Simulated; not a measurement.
Isoelectronic series with 89 electrons, each ion in its NIST ground configuration. All-electron calculation, Dirac Kohn-Sham, PBE, spin-unpolarised, spherical densities, point nucleus; open shells fill j = l - 1/2 first. Program: a radial shooting solver on a logarithmic mesh with Libxc functionals. Total energies (hartree) and orbital eigenvalues (eV) (* marks an orbital that is empty in some or all of the ions):

| ion | configuration | E (hartree) | 6d5/2* | 6d3/2* | 7s1/2* | 6p3/2* |
|---|---|---|---|---|---|---|
| Ac | [Rn] 6d1 7s2 | -25786.0908 | -2.0331 | -2.4049 | -3.8975 | -18.2514 |
| U3+ | [Rn] 5f3 | -28081.5721 | -21.8223 | -22.6386 | -21.7664 | -43.0421 |
| Am6+ | [Rn] 5f3 | -30513.6997 | -57.7514 | -59.4696 | -51.9913 | -87.5726 |
| Cf9+ | [Hg] 5f7 6p2 | -33088.7914 | -98.0447 | -100.5818 | -87.1551 | -134.0232 |
| Md12+ | [Hg] 5f7 6p2 | -35817.9027 | -150.6698 | -154.4960 | -131.9121 | -195.1687 |

6d5/2 drops below 7s1/2 between Ac and U3+. 6d3/2 drops below 7s1/2 between Ac and U3+.

Run times: 5 timed runs behind this needed 0.23 to 0.25 s of wall time each (median 0.24 s), on one thread (processor not recorded).
